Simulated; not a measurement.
C₇H₁₄N₂, SMILES `C/N=C(C)/C=C(/C)NC`, relaxed with RKS PBE-D4/def2-SVP in the Gaussian-basis code of the program from a rough embedded geometry. The force threshold is 0.03 eV/Å; the program also tests the step.

Charge 0, multiplicity 1.

Start:

```xyz
23

C     0.022    2.241   -2.157
N     0.079    1.373   -0.931
C    -1.020    0.769   -0.514
C    -2.288    0.964   -1.241
C    -0.974   -0.113    0.656
C     0.101   -0.887    1.006
C     0.019   -1.782    2.191
N     1.305   -0.895    0.252
C     2.604   -1.355    0.783
H    -0.686    3.052   -1.934
H    -0.257    1.670   -2.988
H     1.014    2.693   -2.270
H    -2.702    1.968   -1.074
H    -3.093    0.266   -0.706
H    -2.274    0.634   -2.268
H    -1.841   -0.146    1.274
H     0.198   -2.817    1.939
H    -0.980   -1.755    2.701
H     0.739   -1.508    2.951
H     1.312   -0.136   -0.332
H     3.288   -1.269   -0.014
H     2.882   -0.660    1.537
H     2.551   -2.307    1.141
```

| step | energy (eV) | largest force (eV/Å) | largest move (Å) |
| --- | --- | --- | --- |
| 1 | -10445.0361 | 4.405 | 0.000 |
| 2 | -10446.0042 | 1.563 | 0.193 |
| 3 | -10446.2439 | 0.702 | 0.194 |
| 4 | -10446.3251 | 0.509 | 0.165 |
| 5 | -10446.3543 | 0.283 | 0.058 |
| 6 | -10446.3687 | 0.149 | 0.096 |
| 7 | -10446.3705 | 0.112 | 0.031 |
| 8 (rejected) | -10446.3703 | 0.098 | 0.074 |
| 9 | -10446.3722 | 0.043 | 0.036 |
| 10 | -10446.3735 | 0.075 | 0.079 |
| 11 | -10446.3744 | 0.040 | 0.013 |
| 12 | -10446.3758 | 0.009 | 0.059 |
| 13 (rejected) | -10446.3750 | 0.199 | 0.115 |
| 14 | -10446.3766 | 0.015 | 0.056 |
| 15 (rejected) | -10446.3758 | 0.159 | 0.098 |
| 16 | -10446.3770 | 0.025 | 0.048 |
| 17 (rejected) | -10446.3764 | 0.141 | 0.049 |
| 18 | -10446.3773 | 0.018 | 0.023 |

End:

```xyz
23

C     0.065    1.946   -2.244
N     0.079    0.991   -1.164
C    -1.051    0.631   -0.586
C    -2.388    1.194   -1.026
C    -1.043   -0.318    0.498
C     0.117   -0.906    1.008
C     0.061   -1.886    2.149
N     1.321   -0.599    0.474
C     2.591   -1.108    0.922
H    -0.349    2.940   -1.946
H    -0.541    1.610   -3.121
H     1.097    2.120   -2.610
H    -2.406    2.299   -0.923
H    -3.225    0.777   -0.437
H    -2.576    0.978   -2.099
H    -2.003   -0.596    0.953
H     0.480   -2.872    1.856
H    -0.979   -2.040    2.487
H     0.659   -1.532    3.016
H     1.211    0.111   -0.319
H     3.387   -0.728    0.253
H     2.849   -0.790    1.960
H     2.643   -2.221    0.900
```

Hardware: 4 threads of an AMD EPYC 7R13 on a shared host and a share of an NVIDIA H100 80 GB. Wall time 18 s, peak host memory 0.89 GiB.
